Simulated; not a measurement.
The radon ion Rn3+, configuration [Hg] 6p3 (the NIST ground configuration). Calculated with a radial shooting solver on a logarithmic mesh with Libxc functionals: scalar-relativistic Kohn-Sham, OLYP, spin-unpolarised, spherical densities, finite nucleus; Fermi nuclear charge, rms radius 5.6915 fm.

Normalised radial functions P(r) = r R(r), r in bohr:

r              5s       6s
0.002581   0.2022   0.0854
0.00347    0.2300   0.0971
0.004666   0.2507   0.1058
0.006273   0.2563   0.1082
0.008502   0.2341   0.0988
0.01143    0.1718   0.0724
0.01537    0.0594   0.0249
0.02066   -0.0996  -0.0422
0.02778   -0.2726  -0.1152
0.03735   -0.3849  -0.1624
0.05062   -0.3287  -0.1380
0.06805   -0.0445  -0.0173
0.09149    0.3595   0.1531
0.123      0.5547   0.2324
0.1654     0.2181   0.0840
0.2223    -0.4849  -0.2129
0.3013    -0.7803  -0.3130
0.4051    -0.1063   0.0123
0.5447     0.9579   0.4321
0.7323     1.3857   0.3830
0.9846     0.9781  -0.2042
1.334      0.3761  -0.7915
1.794      0.0806  -0.8727
2.412      0.0084  -0.5483
3.243      0.0003  -0.2016
4.36       0.0000  -0.0419
5.862      0.0000  -0.0039

5s: eigenvalue -233.53 eV, 4 radial nodes at r = 0.0173, 0.0704, 0.182, 0.417 bohr, <r> = 0.768 bohr, 90 % of the charge inside 1.09 bohr. 6s: eigenvalue -50.933 eV, 5 radial nodes at r = 0.0173, 0.0702, 0.180, 0.402, 0.902 bohr, <r> = 1.77 bohr, 90 % of the charge inside 2.51 bohr.

Time and hardware: the run behind this took 0.2 s of wall time on one thread (processor not recorded).
